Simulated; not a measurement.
Results of a calculation; reference values are marked as such.
Kinetic energies: the exact non-interacting value of the Kohn-Sham orbitals and orbital-free approximations, as 100 (|E| - |E exact|)/|E exact|, negative where the magnitude is too small. Species: Ag [Kr] 4d10 5s1; Ba [Xe] 6s2. Level of theory: non-relativistic Kohn-Sham, exchange-only B88, spin-polarised, spherical densities, point nucleus (a radial shooting solver on a logarithmic mesh with Libxc functionals). Every spin shell is full or empty, so the densities are truly spherical. Functionals are evaluated on that one density, not self-consistently.

functional            Ag       Ba
exact (hartree)  5197.77  7883.56
Thomas-Fermi       -5.39    -5.15
von Weizsacker    -57.60   -59.95
TF + vW           +37.01   +34.89
TF + vW/9          -0.68    -0.70
TF + vW/5          +3.09    +2.86
LC94               +0.07    +0.03
APBEK              +0.13    +0.08
revAPBEK           +0.31    +0.25
Perdew 92          -0.67    -0.70
Thakkar            -0.55    -0.64
Pearson            -0.93    -0.92
LKT               +19.64   +18.34
PG1               +15.45   +14.37
DePristo-Kress     -0.08    -0.14
Ernzerhof          -0.39    -0.45

Cost: of two timed runs behind this, the shorter needed 0.21 s of wall time and the longer 0.23 s, on one thread (processor not recorded).
